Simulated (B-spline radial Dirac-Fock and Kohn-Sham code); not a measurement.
**Scattering functions of Db**

System: neutral dubnium, [Rn] 5f14 6d2 7s2 7p1 (an excited configuration).

The computed values come from a radial finite-basis atomic code: configuration-average Dirac-Fock orbitals. f₀ is the Fourier transform of the spherical electron density, S the Waller-Hartree incoherent function, and s = sin θ/λ. The electron scattering factor follows from the Mott-Bethe formula f_e = 0.023934 Å⁻¹·(Z − f₀)/s².

| s (Å⁻¹) | f₀ | S | f_e (Å) |
| --- | --- | --- | --- |
| 0 | 105.000 | 0.000 | – |
| 0.1 | 99.357 | 5.854 | 13.506 |
| 0.11 | 98.465 | 6.590 | 12.927 |
| 0.13 | 96.631 | 8.023 | 11.852 |
| 0.15 | 94.758 | 9.408 | 10.895 |
| 0.18 | 91.910 | 11.414 | 9.669 |
| 0.21 | 89.046 | 13.345 | 8.659 |
| 0.24 | 86.184 | 15.193 | 7.818 |
| 0.28 | 82.405 | 17.514 | 6.898 |
| 0.33 | 77.806 | 20.216 | 5.977 |
| 0.38 | 73.425 | 22.774 | 5.233 |
| 0.44 | 68.549 | 25.711 | 4.506 |
| 0.51 | 63.449 | 28.949 | 3.823 |
| 0.6 | 57.806 | 32.800 | 3.138 |
| 0.69 | 53.062 | 36.373 | 2.611 |
| 0.8 | 48.239 | 40.442 | 2.123 |
| 0.93 | 43.583 | 44.830 | 1.700 |
| 1.09 | 38.951 | 49.673 | 1.331 |
| 1.26 | 34.913 | 54.289 | 1.057 |
| 1.46 | 30.881 | 59.008 | 0.832 |
| 1.7 | 26.696 | 63.568 | 0.648 |
| 1.98 | 22.561 | 67.705 | 0.503 |
| 2.3 | 18.875 | 71.595 | 0.390 |

f₀ starts at the number of electrons, 105, and has fallen to half at s ≈ 0.70 Å⁻¹. The sum of ⟨r²⟩ over the electrons is 102.7 bohr². It fixes the forward electron scattering factor, f_e(0) = (a₀/3)Σ⟨r²⟩ = 18.111 Å.
